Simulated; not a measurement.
Program: an electronic-structure code. Geometries: PBE0-D4/def2-TZVP. ΔE: electronic, gas phase. CBS: MP2 limit from def2 TZ/QZ plus the TZ coupled-cluster correction, frozen cores. This one scheme is used for every species. DFT in def2-TZVPP. Scalar relativity is left out up to krypton.

Reaction (redistribution): `[F][AlH][F]` + `[F][Zn-]1[O]C(C(F)(F)F)=CC(C(F)(F)F)=[O+]1` → `FC(F)(F)C1=CC(C(F)(F)F)=[O+][Al-]([F])([F])[O]1` + `[F][ZnH]`

Task: Is it downhill or uphill in electronic energy at CCSD(T)/CBS, and by how much? (An estimate is asked.)

Result: Computed: Downhill: ΔE = -133.2 kJ/mol.

Task: What do these levels give: r2SCANh-D4, BHLYP-D4, CAM-B3LYP-D4, r2SCANh, BHLYP, CCSD/CBS(def2)? (An estimate is asked.)

Result: the program gave: r2SCANh-D4 -156.9, BHLYP-D4 -149.9, CAM-B3LYP-D4 -153.1, r2SCANh -155.9, BHLYP -146.3, CCSD/CBS(def2) -133.5 kJ/mol.

Largest T1 diagnostic among the species: 0.018.

At CCSD(T), def2-SVP lies +21.7 kJ/mol from the extrapolated value and def2-TZVPP −7.1 kJ/mol. Leaving LDA and LC-ωPBE aside and taking each functional with its dispersion term where it has one, the values, not all of them listed here, spread over 14.3 kJ/mol, from r2SCAN-D4 to PBE-QIDH. LDA lies −9.5 kJ/mol from PBE without D4. From r2SCAN to r2SCAN0 (25 % exact exchange), in def2-TZVPP and without D4, ΔE moves by +3.9 kJ/mol.

Wall times of runs on species here (3 to 17 atoms): BHLYP-D4/def2-TZVPP single point (4 runs), 1 to 2.9 s each on 2 to 11 threads, plus one NVIDIA H100 GPU for 2 of the runs; CCSD(T)/def2-TZVPP single point (2 runs), 8.1 to 86 s each on 2 to 11 threads, plus one NVIDIA H100 GPU for one of the runs. The processor was AMD EPYC 7R13 (where recorded). Some hosts were shared, so the times are rough. The program was a development build.
